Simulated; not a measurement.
Born–Oppenheimer molecular dynamics of AlCl2H7N2 (12 atoms, charge 0, multiplicity 1). It starts from a rough guess of a transition structure, not a stationary point.

Theory: UKS B3LYP/STO-3G.

```yaml
ensemble: NVE (velocity Verlet)
time_step: 0.5 fs
steps_asked: 150
starting_velocities_drawn_for: 1000 K
seed: 428620
```

Frames 5 fs apart, positions in Å.

Velocities at 0.0 fs (Å/ps):

```
Al 4.74 6.66 3.60
H 52.29 -25.10 -31.77
Cl -2.11 -0.81 -0.11
Cl 2.88 -6.87 0.21
H -32.63 26.31 -28.06
N -5.29 -7.47 -3.97
H -10.64 19.36 12.80
N -6.23 14.01 1.80
H 8.84 22.19 34.55
H 31.98 -9.29 -14.10
H -51.36 1.25 -7.55
H 7.49 -33.44 -35.63
```

```xyz
12
Properties=species:S:1:pos:R:3 time_fs=0.0 energy_less_start_eV=0.000 T=1000
Al -1.227 0.713 -1.073
H 0.742 0.554 -1.400
Cl -2.151 -0.534 -2.379
Cl -1.582 2.671 -0.676
H 0.387 -0.493 0.853
N -0.948 -0.346 0.879
H 1.280 0.141 -0.684
N 1.667 -0.443 0.459
H -1.356 -1.268 0.972
H -1.175 0.184 1.711
H 2.110 -1.339 0.320
H 2.254 0.159 1.018
12
Properties=species:S:1:pos:R:3 time_fs=5.0 energy_less_start_eV=-0.446 T=1346
Al -1.184 0.731 -1.042
H 0.667 0.494 -1.518
Cl -2.164 -0.540 -2.381
Cl -1.569 2.642 -0.674
H 0.218 -0.380 0.730
N -0.954 -0.360 0.825
H 1.333 0.112 -0.454
N 1.601 -0.371 0.449
H -1.414 -1.334 1.137
H -1.085 0.231 1.753
H 1.923 -1.401 0.260
H 2.462 0.131 0.982
12
Properties=species:S:1:pos:R:3 time_fs=10.0 energy_less_start_eV=-0.233 T=1189
Al -1.108 0.709 -1.004
H 0.004 0.581 -1.486
Cl -2.181 -0.545 -2.384
Cl -1.563 2.631 -0.668
H 0.107 -0.450 0.788
N -0.966 -0.347 0.760
H 1.488 0.170 -0.550
N 1.547 -0.314 0.467
H -1.350 -1.201 1.071
H -1.058 0.238 1.574
H 1.730 -1.273 0.180
H 2.404 0.005 0.812
12
Properties=species:S:1:pos:R:3 time_fs=15.0 energy_less_start_eV=-0.847 T=1657
Al -1.066 0.657 -0.954
H 0.502 0.617 -1.833
Cl -2.200 -0.548 -2.382
Cl -1.562 2.633 -0.657
H 0.153 -0.491 0.831
N -0.976 -0.303 0.680
H 1.558 0.197 -0.450
N 1.492 -0.261 0.454
H -1.473 -1.290 0.913
H -1.187 0.405 1.508
H 1.637 -1.300 0.095
H 2.561 -0.020 0.843
12
Properties=species:S:1:pos:R:3 time_fs=20.0 energy_less_start_eV=-0.514 T=1401
Al -1.012 0.592 -0.936
H 0.731 0.649 -1.818
Cl -2.219 -0.548 -2.374
Cl -1.565 2.642 -0.642
H 0.114 -0.294 0.812
N -0.990 -0.264 0.630
H 1.433 0.399 -0.535
N 1.495 -0.240 0.444
H -1.580 -1.058 0.643
H -1.389 0.356 1.315
H 1.594 -1.192 0.091
H 2.330 -0.115 0.932
12
Properties=species:S:1:pos:R:3 time_fs=25.0 energy_less_start_eV=-0.665 T=1510
Al -0.942 0.539 -0.971
H 0.335 0.655 -1.319
Cl -2.234 -0.544 -2.357
Cl -1.568 2.646 -0.626
H 0.327 -0.211 0.821
N -1.015 -0.217 0.604
H 1.297 0.412 -0.421
N 1.482 -0.217 0.414
H -1.685 -1.095 0.427
H -1.638 0.383 1.278
H 1.599 -1.215 0.003
H 2.316 -0.049 1.192
12
Properties=species:S:1:pos:R:3 time_fs=30.0 energy_less_start_eV=-0.786 T=1601
Al -0.916 0.515 -1.033
H 0.699 0.729 -1.122
Cl -2.244 -0.536 -2.335
Cl -1.570 2.640 -0.611
H 0.288 -0.318 0.836
N -1.062 -0.190 0.620
H 1.302 0.532 -0.365
N 1.487 -0.221 0.419
H -1.487 -1.083 0.400
H -1.724 0.326 1.192
H 1.693 -1.122 -0.030
H 2.085 0.076 1.156
12
Properties=species:S:1:pos:R:3 time_fs=35.0 energy_less_start_eV=-0.976 T=1753
Al -0.907 0.526 -1.105
H 0.859 0.943 -1.510
Cl -2.250 -0.528 -2.312
Cl -1.568 2.623 -0.600
H 0.052 -0.321 0.785
N -1.083 -0.185 0.638
H 1.423 0.555 -0.301
N 1.473 -0.237 0.456
H -1.391 -1.239 0.549
H -1.812 0.318 1.260
H 1.963 -1.089 -0.026
H 2.145 0.140 1.271
12
Properties=species:S:1:pos:R:3 time_fs=40.0 energy_less_start_eV=-1.720 T=2319
Al -0.887 0.573 -1.182
H 0.273 0.951 -1.905
Cl -2.254 -0.522 -2.291
Cl -1.565 2.595 -0.592
H -0.047 -0.153 0.908
N -1.104 -0.215 0.636
H 1.582 0.459 -0.245
N 1.468 -0.259 0.513
H -1.359 -1.209 0.791
H -1.687 0.280 1.344
H 2.196 -0.901 0.113
H 2.123 0.081 1.270
12
Properties=species:S:1:pos:R:3 time_fs=45.0 energy_less_start_eV=-1.141 T=1875
Al -0.889 0.638 -1.244
H 0.070 0.842 -2.447
Cl -2.262 -0.520 -2.271
Cl -1.560 2.560 -0.584
H -0.116 -0.127 1.036
N -1.111 -0.240 0.630
H 1.671 0.521 -0.164
N 1.496 -0.279 0.566
H -1.369 -1.248 0.891
H -1.601 0.363 1.370
H 2.249 -0.984 0.215
H 2.063 0.190 1.405
12
Properties=species:S:1:pos:R:3 time_fs=50.0 energy_less_start_eV=-0.725 T=1555
Al -0.904 0.705 -1.304
H 0.165 0.733 -2.714
Cl -2.278 -0.524 -2.254
Cl -1.555 2.523 -0.574
H -0.057 -0.325 0.951
N -1.102 -0.244 0.636
H 1.692 0.493 -0.060
N 1.561 -0.276 0.621
H -1.441 -1.240 0.832
H -1.675 0.441 1.212
H 2.142 -1.102 0.381
H 1.885 0.210 1.516
12
Properties=species:S:1:pos:R:3 time_fs=55.0 energy_less_start_eV=-1.160 T=1891
Al -0.912 0.758 -1.378
H 0.109 0.670 -2.238
Cl -2.303 -0.533 -2.238
Cl -1.550 2.494 -0.561
H 0.056 -0.412 0.784
N -1.077 -0.240 0.616
H 1.790 0.416 -0.116
N 1.604 -0.261 0.694
H -1.620 -1.137 0.650
H -1.693 0.442 1.106
H 2.140 -1.169 0.544
H 1.877 0.094 1.642
```

Of the whole run (75 fs, mean temperature of the second half 1771 K): The conserved energy stayed within 2.2 meV per atom of its start (net change -0.34 meV per atom), so the integration is sound. The system heated up, since it started high on the potential surface and ran downhill. A run of 0.075 ps of so small a system gives no equilibrium averages. The orbitals stay closed-shell, which can raise the energy where a bond breaks towards radicals; this wasn't checked here. Limits of this set-up: minimal basis.

The run took 9.3 min on 1 thread of Arm Neoverse V2, on a shared host, peak memory 0.17 GiB.
